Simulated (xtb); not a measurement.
xtb input (GFN2-xTB):

```bash
xtb mol.xyz --gfn 2 --ohess tight --chrg 0 --uhf 1
```
mol.xyz:
```
14

C     -0.01434363     1.55251115     0.11131198
C     -0.30446000     0.09466551     0.19414601
C     -1.68721611    -0.24453535    -0.46565707
O      0.67747381    -0.67137873    -0.44832053
C      1.88981679    -0.78502477     0.29108889
H     -0.89435288     2.17706408     0.52191899
H      0.11751967     1.85533149    -0.93264707
H     -0.41022594    -0.25882153     1.27624216
H     -1.62693445     0.01704592    -1.55937992
H     -1.85111595    -1.36925935    -0.41611979
H     -2.47169092     0.24185159     0.05780375
H      2.34704997     0.12376862     0.40629726
H      2.51683716    -1.50570262    -0.29884563
H      1.67866655    -1.29851298     1.27840647
```

Output:

```
-----------------------------------------------------------
     |                   =====================                   |
     |                           x T B                           |
     |                   =====================                   |
     |                         S. Grimme                         |
     |          Mulliken Center for Theoretical Chemistry        |
     |                    University of Bonn                     |
      -----------------------------------------------------------

   xtb is free software: you can redistribute it and/or modify it under
   the terms of the GNU Lesser General Public License as published by
   the Free Software Foundation, either version 3 of the License, or
   (at your option) any later version.

   xtb is distributed in the hope that it will be useful,
   but WITHOUT ANY WARRANTY; without even the implied warranty of
   MERCHANTABILITY or FITNESS FOR A PARTICULAR PURPOSE.  See the
   GNU Lesser General Public License for more details.

   Cite this work as:
   * C. Bannwarth, E. Caldeweyher, S. Ehlert, A. Hansen, P. Pracht,
     J. Seibert, S. Spicher, S. Grimme, WIREs Comput. Mol. Sci., 2020, 11,
     e01493. DOI: 10.1002/wcms.1493

   for GFN2-xTB:
   * C. Bannwarth, S. Ehlert and S. Grimme., J. Chem. Theory Comput., 2019,
     15, 1652-1671. DOI: 10.1021/acs.jctc.8b01176
   for GFN1-xTB:
   * S. Grimme, C. Bannwarth, P. Shushkov, J. Chem. Theory Comput., 2017,
     13, 1989-2009. DOI: 10.1021/acs.jctc.7b00118
   for GFN0-xTB:
   * P. Pracht, E. Caldeweyher, S. Ehlert, S. Grimme, ChemRxiv, 2019, preprint.
     DOI: 10.26434/chemrxiv.8326202.v1
   for GFN-FF:
   * S. Spicher and S. Grimme, Angew. Chem. Int. Ed., 2020, 59, 15665-15673.
     DOI: 10.1002/anie.202004239

   for ALPB and GBSA implicit solvation:
   * S. Ehlert, M. Stahn, S. Spicher, S. Grimme, J. Chem. Theory Comput.,
     2021, 17, 4250-4261. DOI: 10.1021/acs.jctc.1c00471

   for ddCOSMO and CPCM-X implicit solvation:
   * M. Stahn, S. Ehlert, S. Grimme, J. Phys. Chem. A,
     2023, XX, XXXX-XXXX. DOI: 10.1021/acs.jpca.3c04382

   for DFT-D4:
   * E. Caldeweyher, C. Bannwarth and S. Grimme, J. Chem. Phys., 2017,
     147, 034112. DOI: 10.1063/1.4993215
   * E. Caldeweyher, S. Ehlert, A. Hansen, H. Neugebauer, S. Spicher,
     C. Bannwarth and S. Grimme, J. Chem. Phys., 2019, 150, 154122.
     DOI: 10.1063/1.5090222
   * E. Caldeweyher, J.-M. Mewes, S. Ehlert and S. Grimme, Phys. Chem. Chem. Phys.
     2020, 22, 8499-8512. DOI: 10.1039/D0CP00502A

   for sTDA-xTB:
   * S. Grimme and C. Bannwarth, J. Chem. Phys., 2016, 145, 054103.
     DOI: 10.1063/1.4959605

   in the mass-spec context:
   * V. Asgeirsson, C. Bauer and S. Grimme, Chem. Sci., 2017, 8, 4879.
[...]
   Z      Z             #   av. dist./Å        max./Å        min./Å
   1 H    6 C           9     1.0880909     1.1078070     1.0717074
   6 C    6 C           1     1.4756622     1.4756622     1.4756622
   6 C    8 O           2     1.4106391     1.4184852     1.4027929

           -------------------------------------------------
          |               Frequency Printout                |
           -------------------------------------------------
 projected vibrational frequencies (cm⁻¹)
eigval :       -0.00    -0.00    -0.00     0.00     0.00     0.00
eigval :      111.14   173.14   180.15   189.44   264.93   312.99
eigval :      435.15   454.93   535.75   846.65   917.84   959.98
eigval :     1031.49  1074.06  1108.30  1134.52  1138.63  1194.61
eigval :     1259.84  1311.97  1366.94  1383.47  1402.57  1466.78
eigval :     1467.66  1483.50  1493.28  2759.94  2885.09  2920.29
eigval :     3025.90  3043.26  3049.98  3057.31  3136.13  3186.17
 reduced masses (amu)
   1: 10.97   2:  9.59   3: 10.16   4: 10.33   5: 10.77   6: 10.42   7:  8.03   8:  1.31
   9:  1.61  10:  3.47  11:  8.87  12:  7.00  13:  6.90  14:  9.31  15:  7.90  16:  8.73
  17:  3.95  18:  5.62  19:  9.68  20:  7.50  21: 10.88  22:  4.46  23:  7.00  24:  8.04
  25:  3.15  26:  3.27  27:  2.80  28:  3.29  29:  2.49  30:  1.59  31:  1.57  32:  1.60
  33:  1.58  34:  1.70  35:  1.85  36:  1.50  37:  1.70  38:  1.59  39:  1.75  40:  1.82
  41:  1.43  42:  2.15
 IR intensities (km·mol⁻¹)
   1:  0.31   2:  0.17   3:  0.19   4:  0.02   5:  0.49   6:  0.19   7:  6.54   8:  1.04
Molecule has no symmetry elements
It seems to be the C1 point group
   9:  0.51  10:  1.66  11:  3.63  12:  5.00  13: 18.47  14:  5.49  15: 26.73  16: 16.26
  17:  0.94  18:  4.48  19:  6.91  20: 28.27  21: 77.88  22:  9.64  23: 14.65  24: 31.14
  25:  1.79  26: 25.04  27:  0.46  28:  6.58  29:  0.36  30:  5.07  31:  1.69  32:  3.86
  33:  2.15  34: 72.98  35: 62.09  36: 47.40  37: 20.75  38: 15.90  39: 24.14  40: 19.81
  41: 13.02  42: 29.58
 Raman intensities (Ä⁴*amu⁻¹)
   1:  0.00   2:  0.00   3:  0.00   4:  0.00   5:  0.00   6:  0.00   7:  0.00   8:  0.00
   9:  0.00  10:  0.00  11:  0.00  12:  0.00  13:  0.00  14:  0.00  15:  0.00  16:  0.00
  17:  0.00  18:  0.00  19:  0.00  20:  0.00  21:  0.00  22:  0.00  23:  0.00  24:  0.00
  25:  0.00  26:  0.00  27:  0.00  28:  0.00  29:  0.00  30:  0.00  31:  0.00  32:  0.00
  33:  0.00  34:  0.00  35:  0.00  36:  0.00  37:  0.00  38:  0.00  39:  0.00  40:  0.00
  41:  0.00  42:  0.00
 output can be read by thermo (or use thermo option).
 writing <g98.out> molden fake output.
 recommended (thermochemical) frequency scaling factor: 1.0
           -------------------------------------------------
          |             Thermodynamic Functions             |
           -------------------------------------------------

c1  symmetry found (for desy threshold:  0.10E+00) used in thermo

          ...................................................
          :                      SETUP                      :
          :.................................................:
          :  # frequencies                          36      :
          :  # imaginary freq.                       0      :
          :  linear?                             false      :
          :  only rotor calc.                    false      :
          :  symmetry                               c1      :
          :  rotational number                       1      :
          :  scaling factor                  1.0000000      :
          :  rotor cutoff                   50.0000000 cm⁻¹ :
          :  imag. cutoff                  -20.0000000 cm⁻¹ :
          :.................................................:

    mode    ω/cm⁻¹     T·S(HO)/kcal·mol⁻¹    T·S(FR)/kcal·mol⁻¹   T·S(vib)
   ------------------------------------------------------------------------
       1    111.14    -0.96867 ( 96.06%)    -0.81956 (  3.94%)    -0.96280
       2    173.14    -0.71589 ( 99.31%)    -0.68836 (  0.69%)    -0.71570
       3    180.15    -0.69374 ( 99.41%)    -0.67660 (  0.59%)    -0.69364
       4    189.44    -0.66585 ( 99.52%)    -0.66172 (  0.48%)    -0.66583
       5    264.93    -0.48571 ( 99.87%)    -0.56243 (  0.13%)    -0.48581
   ------------------------------------------------------------------------

   temp. (K)  partition function   enthalpy   heat capacity  entropy
                                   cal/mol     cal/K/mol   cal/K/mol   J/K/mol
 298.15  VIB   32.6                 2802.680     18.861     16.306
         ROT  0.898E+05              888.752      2.981     25.647
         INT  0.293E+07             3691.432     21.842     41.952
         TR   0.605E+27             1481.254      4.968     38.767
         TOT                        5172.6862    26.8103    80.7192   337.7292

       T/K    H(0)-H(T)+PV         H(T)/Eh          T*S/Eh         G(T)/Eh
   ------------------------------------------------------------------------
    298.15    0.824320E-02    0.126170E+00    0.383523E-01    0.878174E-01
   ------------------------------------------------------------------------

         :::::::::::::::::::::::::::::::::::::::::::::::::::::
         ::                  THERMODYNAMIC                  ::
         :::::::::::::::::::::::::::::::::::::::::::::::::::::
         :: total free energy         -17.032997959733 Eh   ::
         ::.................................................::
         :: total energy              -17.120815400866 Eh   ::
         :: zero point energy           0.117926543176 Eh   ::
         :: G(RRHO) w/o ZPVE           -0.030109102044 Eh   ::
         :: G(RRHO) contrib.            0.087817441132 Eh   ::
         :::::::::::::::::::::::::::::::::::::::::::::::::::::
Note: The following floating-point exceptions are signalling: IEEE_UNDERFLOW_FLAG IEEE_DENORMAL
normal termination of xtb

optimized geometry written to: xtbopt.xyz

           -------------------------------------------------
          | TOTAL ENERGY              -17.120815400866 Eh   |
          | TOTAL ENTHALPY            -16.994645657491 Eh   |
          | TOTAL FREE ENERGY         -17.032997959733 Eh   |
          | GRADIENT NORM               0.000272218028 Eh/α |
          | HOMO-LUMO GAP               9.556271491432 eV   |
           -------------------------------------------------

------------------------------------------------------------------------
------------------------------------------------------------------------
 total:
 SCF:
 ANC optimizer:
 analytical hessian:
```
